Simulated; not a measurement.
Basis sets compared for B(SeMe2)H3 (C2H9BSe). Charge 0, multiplicity 1. Geometry PBE0-D4/def2-SVP. The program on 4 threads of Arm Neoverse V2 on a shared host; times are rough, and most runs start from earlier orbitals.

Cartesian coordinates in Å:
```
B 0.781 1.633 0.280
Se -0.311 -0.014 0.900
C 0.832 -1.461 0.319
C -1.628 -0.144 -0.510
H 1.155 -1.265 -0.712
H 0.300 -2.419 0.399
H 1.706 -1.461 0.983
H -1.120 -0.049 -1.478
H -2.172 -1.094 -0.432
H -2.320 0.697 -0.375
H 1.731 1.624 1.047
H 0.000 2.554 0.469
H 1.047 1.401 -0.889
```

Binding counts from free atoms (B doublet, Se triplet, C triplet, H doublet) in the same basis, without a counterpoise term.

```csv
level,functions,energy (Eh),HOMO (eV),LUMO (eV),binding per atom (eV),wall time
PBE-D4/def2-SVP,119,-2507.1160,-6.41,-0.71,3.59,1.1 s
PBE-D4/def2-TZVP,195,-2507.5316,-6.51,-0.93,3.58,1.7 s
r2SCAN-D4/def2-TZVP,195,-2507.9700,-6.76,-0.66,3.54,3.6 s
PBE0-D4/def2-SVP,119,-2507.2231,-7.65,0.22,3.56,1.2 s
PBE0-D4/def2-TZVP,195,-2507.6344,-7.68,-0.01,3.54,2.4 s
```

(1) Estimate the rows for PBE-D4/def2-TZVPD, r2SCAN-D4/def2-TZVPD, PBE0-D4/def2-TZVPD.

Answers

(1) 
```
               level  functions  energy (Eh)  HOMO (eV)  LUMO (eV)  binding per atom (eV)  wall time
   PBE-D4/def2-TZVPD        249   -2507.5325      -6.52      -1.07                   3.58      2.9 s
r2SCAN-D4/def2-TZVPD        249   -2507.9708      -6.77      -0.74                   3.54        6 s
  PBE0-D4/def2-TZVPD        249   -2507.6351      -7.69      -0.25                   3.54      3.8 s
```
